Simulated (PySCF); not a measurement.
Isomers of C4H10OP2.

All values: PBE0/pcSseg-1 (PySCF) at GFN2-xTB geometries, gas phase, one conformer each.

(1) Rank by the highest Hirshfeld charge on any atom, lowest value first.
A. `[CH2:1]=[CH:2][CH2:3][P@:4]([CH3:5])(=[O:6])[PH2:7]` with C1–C2–C3–P4 95°, C2–C3–P4–C5 -173°, C3–P4–P7–H -176° and 91°
B. `[O:1]=[P@@H:2]([PH2:3])[CH:4]1[CH2:5][CH2:6][CH2:7]1` with O1–P2–P3–H -57° and -150°, O1–P2–C4–C5 -76°, P2–C4–C5–C6 -105°, C4–C5–C6–C7 -10°, C5–C6–C7–C4 10°, P2–C4–C7–C6 102°
C. `[O:1]=[PH:2]1[CH2:3][CH2:4][PH:5][CH2:6][CH2:7]1` with O1–P2–C3–C4 64°, P2–C3–C4–P5 71°, C3–C4–P5–C6 -70°, C4–P5–C6–C7 70°
D. `[PH2:1][P:2]1[CH2:3][CH2:4][O:5][CH2:6][CH2:7]1` with H–P1–P2–C3 86° and 178°, P1–P2–C3–C4 156°, P2–C3–C4–O5 -66°, C3–C4–O5–C6 66°, C4–O5–C6–C7 -66°
E. `[CH2:1]=[CH:2][P@:3]([CH3:4])(=[O:5])[CH2:6][PH2:7]` with C1–C2–P3–C4 121°, C2–P3–C6–P7 71°, P3–C6–P7–H -47° and 45°

(2) Rank by dipole moment, lowest first.
A. `[CH2:1]=[CH:2][P@:3]([CH3:4])(=[O:5])[CH2:6][PH2:7]` with C1–C2–P3–C4 121°, C2–P3–C6–P7 71°, P3–C6–P7–H -47° and 45°
B. `[PH2:1][P:2]1[CH2:3][CH2:4][O:5][CH2:6][CH2:7]1` with H–P1–P2–C3 86° and 178°, P1–P2–C3–C4 156°, P2–C3–C4–O5 -66°, C3–C4–O5–C6 66°, C4–O5–C6–C7 -66°
C. `[O:1]=[P@@H:2]([PH2:3])[CH:4]1[CH2:5][CH2:6][CH2:7]1` with O1–P2–P3–H -57° and -150°, O1–P2–C4–C5 -76°, P2–C4–C5–C6 -105°, C4–C5–C6–C7 -10°, C5–C6–C7–C4 10°, P2–C4–C7–C6 102°
D. `[O:1]=[PH:2]1[CH2:3][CH2:4][PH:5][CH2:6][CH2:7]1` with O1–P2–C3–C4 64°, P2–C3–C4–P5 71°, C3–C4–P5–C6 -70°, C4–P5–C6–C7 70°
E. `[CH2:1]=[CH:2][CH2:3][P@:4]([CH3:5])(=[O:6])[PH2:7]` with C1–C2–C3–P4 95°, C2–C3–P4–C5 -173°, C3–P4–P7–H -176° and 91°

(3) Rank by HOMO energy, highest first.
A. `[CH2:1]=[CH:2][CH2:3][P@:4]([CH3:5])(=[O:6])[PH2:7]` with C1–C2–C3–P4 95°, C2–C3–P4–C5 -173°, C3–P4–P7–H -176° and 91°
B. `[O:1]=[P@@H:2]([PH2:3])[CH:4]1[CH2:5][CH2:6][CH2:7]1` with O1–P2–P3–H -57° and -150°, O1–P2–C4–C5 -76°, P2–C4–C5–C6 -105°, C4–C5–C6–C7 -10°, C5–C6–C7–C4 10°, P2–C4–C7–C6 102°
C. `[PH2:1][P:2]1[CH2:3][CH2:4][O:5][CH2:6][CH2:7]1` with H–P1–P2–C3 86° and 178°, P1–P2–C3–C4 156°, P2–C3–C4–O5 -66°, C3–C4–O5–C6 66°, C4–O5–C6–C7 -66°
D. `[CH2:1]=[CH:2][P@:3]([CH3:4])(=[O:5])[CH2:6][PH2:7]` with C1–C2–P3–C4 121°, C2–P3–C6–P7 71°, P3–C6–P7–H -47° and 45°

Results:

(1) D (+0.089 e), B (+0.357 e), A (+0.388 e), C (+0.410 e), E (+0.428 e).

(2) B (0.72 D), D (2.59 D), E (2.90 D), A (3.63 D), C (4.09 D).

(3) C (-6.48 eV), A (-7.07 eV), D (-7.24 eV), B (-7.41 eV).

All values together:

| SMILES | μ (D) | HOMO (eV) | LUMO (eV) | lowest IAO charge (e) | highest IAO charge (e) | lowest Hirshfeld charge (e) | highest Hirshfeld charge (e) |
| --- | --- | --- | --- | --- | --- | --- | --- |
| C=C[P@](C)(=O)CP | 3.63 | -7.24 | -0.73 | -0.928 (O) | +1.528 (P) | -0.394 (O) | +0.428 (P) |
| PP1CCOCC1 | 0.72 | -6.48 | 0.11 | -0.458 (C) | +0.299 (P) | -0.147 (O) | +0.089 (P) |
| C=CC[P@](C)(=O)P | 2.90 | -7.07 | -0.22 | -0.918 (O) | +1.353 (P) | -0.406 (O) | +0.388 (P) |
| O=[PH]1CCPCC1 | 2.59 | -7.16 | 0.47 | -0.930 (O) | +1.409 (P) | -0.404 (O) | +0.410 (P) |
| O=[P@@H](P)C1CCC1 | 4.09 | -7.41 | -0.12 | -0.919 (O) | +1.242 (P) | -0.406 (O) | +0.357 (P) |

Conformers: `[CH2:1]=[CH:2][P@:3]([CH3:4])(=[O:5])[CH2:6][PH2:7]` with C1–C2–P3–C4 121°, C2–P3–C6–P7 71°, P3–C6–P7–H -47° and 45°; `[PH2:1][P:2]1[CH2:3][CH2:4][O:5][CH2:6][CH2:7]1` with H–P1–P2–C3 86° and 178°, P1–P2–C3–C4 156°, P2–C3–C4–O5 -66°, C3–C4–O5–C6 66°, C4–O5–C6–C7 -66°; `[CH2:1]=[CH:2][CH2:3][P@:4]([CH3:5])(=[O:6])[PH2:7]` with C1–C2–C3–P4 95°, C2–C3–P4–C5 -173°, C3–P4–P7–H -176° and 91°; `[O:1]=[PH:2]1[CH2:3][CH2:4][PH:5][CH2:6][CH2:7]1` with O1–P2–C3–C4 64°, P2–C3–C4–P5 71°, C3–C4–P5–C6 -70°, C4–P5–C6–C7 70°; `[O:1]=[P@@H:2]([PH2:3])[CH:4]1[CH2:5][CH2:6][CH2:7]1` with O1–P2–P3–H -57° and -150°, O1–P2–C4–C5 -76°, P2–C4–C5–C6 -105°, C4–C5–C6–C7 -10°, C5–C6–C7–C4 10°, P2–C4–C7–C6 102°.

Cost: 5 timed runs behind this (PBE0/pcSseg-1 NMR shielding; inputs of 17 atoms) needed 22 to 81 s of wall time each (median 34 s), on one thread of Arm Neoverse V1 or Arm Neoverse V2 (where recorded). Some hosts were shared, so the times are rough.
